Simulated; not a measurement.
Reaction: CHNO (isocyanic acid, SMILES N=C=O) → CHNO+ (parent SMILES C(=O)=N, doublet) + e-
Each species at its own B3LYP-D3(BJ)/def2-TZVP minimum.

Total energies in hartree. Open shells are spin-unrestricted; no spin-orbit coupling. Cores are frozen in correlated methods. No relativity. The UHF reference of CHNO+ (parent SMILES N=C=O, doublet) is spin-contaminated (<S^2> up to 0.13 over the pure value in the sets run). The spin of CHNO+ (parent SMILES N=C=O, doublet) was assumed, and the state is the lowest solution found for it.

```tsv
species	HF/cc-pVTZ	CCSD(T)/cc-pVTZ	HF/cc-pVQZ	CCSD(T)/cc-pVQZ	CCSDT(Q)/cc-pVTZ
1: CHNO (SMILES O=C=N)	-167.82934	-168.43244	-167.84220	-168.48394	-168.43434
2: CHNO+ (parent SMILES N=C=O, doublet)	-167.45518	-168.01209	-167.46714	-168.05829	-168.01524
```

### Question
Work out the adiabatic ionisation energy (0 K, harmonic B3LYP-D3(BJ) zero-point energies) in eV: take Hartree-Fock from cc-pVQZ, extrapolate the CCSD(T) correlation energy as X^-3 (X = 3, 4), and add CCSDT(Q) - CCSD(T) in cc-pVTZ. The further terms named in the bracket sum to -0.00212 hartree. 1 hartree = 27.211 eV.

### Answer

Species 1: correlation (64·(-0.64174) - 27·(-0.60310))/37 = -0.66994; step -0.00190; E1 = -167.84220 + (-0.66994) + (-0.00190) = -168.51404
Species 2: correlation (64·(-0.59115) - 27·(-0.55691))/37 = -0.61614; step -0.00315; E2 = -167.46714 + (-0.61614) + (-0.00315) = -168.08643
-1·E1 +1·E2 -0.00212 = 0.42549 hartree = 11.58 eV.
